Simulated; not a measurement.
Results of a calculation; reference values are marked as such.
Bh12+, configuration [Rn] 5f9. Code: a radial shooting solver on a logarithmic mesh with Libxc functionals. Model: Dirac Kohn-Sham, HCTH/407, spin-unpolarised, spherical densities, point nucleus; open shells fill j = l - 1/2 first.

Normalised radial functions P(r) = r R(r) (large component), r in bohr:

```
   r/bohr * 6p3/2 (the largest magnitude, 1.14, reaches the edge; | marks zero)
0.0005426                             *
0.0008291                             *
 0.001267                             *
 0.001952                             *
 0.002982                             *
 0.004557                             |*
 0.007019                             | *
  0.01073                             |  *
  0.01639                             |    *
  0.02525                             |     *
  0.03858                             |   *
  0.05895                           * |
   0.0908                     *       |
   0.1387                            *|
    0.212                             |          *
   0.3266                            *|
    0.499              *              |
   0.7625                             |        *
    1.175                             |                          *
    1.795                             |           *
    2.743                             |*
```

6p3/2: eigenvalue -220.46 eV, 4 radial nodes at r = 0.0515, 0.143, 0.319, 0.681 bohr, <r> = 1.18 bohr, 90 % of the charge inside 1.65 bohr.

The calculation behind this took 0.23 s on one thread (processor not recorded).
